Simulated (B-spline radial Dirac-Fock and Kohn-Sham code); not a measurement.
# Electron momentum distribution of Lr⁸⁸⁺: Compton profiles

System: Lr⁸⁸⁺, configuration [Ne] 3s2 3p3.

Input of the calculation (task.json; shells as n, l, electrons):

```json
{"items": [{
  "Z": 103,
  "q": 88,
  "cfg": [[1, 0, 2], [2, 0, 2], [2, 1, 6], [3, 0, 2], [3, 1, 3]],
  "A": 266,
  "rrms": 5.9465,
  "do": ["scatter"],
  "s": [0.0, 0.04, 0.05, 0.07, 0.09, 0.11, 0.13, 0.17, 0.21, 0.26, 0.32, 0.4, 0.5, 0.63, 0.78, 0.98, 1.22, 1.52, 1.9, 2.37, 2.96, 3.7, 4.61],
  "pz": [0, 0.1, 0.2, 0.3, 0.4, 0.5, 0.6, 0.8, 1.0, 1.2, 1.4, 1.6, 1.8, 2.0, 2.5, 3.0, 4.0, 5.0, 7.0, 10.0, 15.0, 20.0, 30.0, 40.0, 60.0, 100.0],
  "hv_scatter": [5000, 8047.8, 10000, 20000, 50000, 100000, 200000, 1000000]
}]}
```

Run with: `python xray_run.py task.json out`

Method: the impulse approximation on configuration-average Dirac-Fock orbitals. Computed with a B-spline atomic structure program. pz is in atomic units of momentum; subshell profiles are per electron, for a selection of subshells; open shells are spread over both j values by their weights.

```csv
pz,J total,J 2s1/2,J 2p3/2,J 3p3/2
0,0.3044,0.0220,0.0131,0.0295
0.8,0.3037,0.0220,0.0131,0.0295
1,0.3034,0.0220,0.0131,0.0295
1.2,0.3029,0.0219,0.0131,0.0295
1.4,0.3024,0.0219,0.0131,0.0295
1.6,0.3018,0.0219,0.0131,0.0295
1.8,0.3011,0.0219,0.0131,0.0295
2,0.3004,0.0218,0.0131,0.0295
2.5,0.2982,0.0217,0.0131,0.0295
3,0.2955,0.0216,0.0131,0.0294
4,0.2889,0.0213,0.0131,0.0293
5,0.2806,0.0209,0.0131,0.0289
7,0.2601,0.0199,0.0131,0.0276
10,0.2237,0.0179,0.0129,0.0235
15,0.1649,0.0140,0.0124,0.0136
20,0.1235,0.0100,0.0113,0.00583
30,0.07834,0.00411,0.00809,0.00168
40,0.05040,0.00146,0.00494,0.00156
60,0.02117,0.000525,0.00150,0.000657
100,0.006063,0.000404,0.000147,6.39e-05
```

J(0) = 0.3044. The 3s1/2 subshell gives the largest part, 29 %.

Mean momentum ⟨p⟩ by subshell (a.u.): 1s1/2 142, 2s1/2 50.7, 2p1/2 64.7, 2p3/2 47.9, 3s1/2 26.4, 3p1/2 31.1, 3p3/2 26.2.
